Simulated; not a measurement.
Conformers of CH8F2N2Si2, SMILES `N[Si@H](F)C[Si@@H](N)F`, each relaxed with PBE0-D4/def2-TZVP. CBS adds the triple-zeta coupled-cluster correction to the MP2 limit.

Not all of them had a frequency check.

Conformer A:

Cartesian coordinates in Å:
```
N -1.460 -1.562 1.043
Si 0.171 -1.708 0.567
F 0.909 -2.449 1.782
C 0.923 -0.030 0.300
Si -0.195 1.268 -0.409
N 0.693 2.387 -1.325
F -1.317 0.490 -1.280
H -1.914 -2.337 1.502
H -2.102 -1.070 0.440
H 0.432 -2.572 -0.616
H 1.273 0.339 1.271
H 1.809 -0.141 -0.335
H -0.972 2.017 0.602
H 0.292 3.262 -1.621
H 1.456 2.107 -1.920
```

Conformer B:

```xyz
15

N    -0.560    0.520   -1.943
Si   -1.108   -0.677   -0.873
F    -2.241   -0.149    0.151
C     0.261   -1.290    0.218
Si    1.242    0.044    1.060
N     0.300    1.465    1.143
F     1.695   -0.509    2.499
H    -0.094    1.338   -1.581
H    -1.045    0.709   -2.804
H    -1.755   -1.734   -1.686
H     0.947   -1.900   -0.378
H    -0.167   -1.944    0.985
H     2.504    0.390    0.366
H    -0.681    1.409    1.372
H     0.702    2.329    1.471
```

Q: Which is lowest in electronic energy at CCSD(T)/CBS (frozen core, def2 sets), and by how much? (Estimate.)

A: The calculation gave: B; A lies 12.9 kJ/mol higher.

Q: Give the energies relative to B (kJ/mol) with r2SCAN-D4/def2-TZVPP, ωB97M-V/def2-TZVPP, B2PLYP/def2-TZVPP, PBE/def2-TZVPP, B3LYP/def2-TZVPP, HF/def2-TZVPP, MP2/def2-QZVPP. (An estimate is asked.)

A: The calculation gave: 
```json
{"level": "r2SCAN-D4/def2-TZVPP", "A": "13.5"}
{"level": "ωB97M-V/def2-TZVPP", "A": "14.6"}
{"level": "B2PLYP/def2-TZVPP", "A": "12.2"}
{"level": "PBE/def2-TZVPP", "A": "13.4"}
{"level": "B3LYP/def2-TZVPP", "A": "11.0"}
{"level": "HF/def2-TZVPP", "A": "8.3"}
{"level": "MP2/def2-QZVPP", "A": "13.4"}
```

B3LYP here is the variant with VWN-RPA as its local correlation; programs differ in this.

Wall times of runs on species here (15 atoms): wB97M-V/def2-TZVPP single point (2 runs), 6.5 to 23 s each; PBE0-D4/def2-TZVPP single point (2 runs), 3.9 to 37 s each; MP2/def2-QZVPP single point (2 runs), 7 to 36 s each; r2SCAN-D4/def2-TZVPP single point (2 runs), 4.2 to 55 s each; CCSD(T)/def2-TZVPP single point (2 runs), 19 to 50 s each; PBE0-D4/def2-TZVP relaxation (2 runs), 43 s to 2.7 min each. They ran on one NVIDIA H100 GPU, with 2 threads of AMD EPYC 7R13. The hosts and some GPUs were shared, so the times are rough. The program was a development build.
